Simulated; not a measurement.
Results of a calculation; reference values are marked as such.
Species: Pa+. Configuration: [Rn] 6d2 7s2 (not the ground configuration). Code: a radial shooting solver on a logarithmic mesh with Libxc functionals. Model: Dirac Kohn-Sham, BLYP, spin-unpolarised, spherical densities, point nucleus; open shells fill j = l - 1/2 first.

Normalised radial functions P(r) = r R(r) (large component), r in bohr:

| r | 6d3/2 | 6d5/2 |
|---|---|---|
| 0.002663 | 0.0002 | 0.0001 |
| 0.004269 | 0.0006 | 0.0003 |
| 0.006845 | 0.0017 | 0.0010 |
| 0.01097 | 0.0051 | 0.0035 |
| 0.01759 | 0.0151 | 0.0116 |
| 0.0282 | 0.0405 | 0.0337 |
| 0.04558 | 0.0925 | 0.0821 |
| 0.07307 | 0.1494 | 0.1410 |
| 0.1172 | 0.1108 | 0.1167 |
| 0.1878 | -0.1032 | -0.0833 |
| 0.3011 | -0.2020 | -0.2026 |
| 0.4827 | 0.1415 | 0.1106 |
| 0.7739 | 0.3161 | 0.3180 |
| 1.241 | -0.2200 | -0.1687 |
| 1.989 | -0.6868 | -0.6580 |
| 3.189 | -0.5221 | -0.5409 |
| 5.154 | -0.1633 | -0.1849 |
| 8.262 | -0.0168 | -0.0215 |

6d3/2: eigenvalue -10.835 eV, 3 radial nodes at r = 0.154, 0.415, 1.07 bohr, <r> = 2.61 bohr, 90 % of the charge inside 3.92 bohr. 6d5/2 (empty): eigenvalue -10.068 eV, 3 radial nodes at r = 0.160, 0.427, 1.10 bohr, <r> = 2.73 bohr, 90 % of the charge inside 4.09 bohr.

Time and hardware: the run behind this took 0.26 s on one thread (processor not recorded).
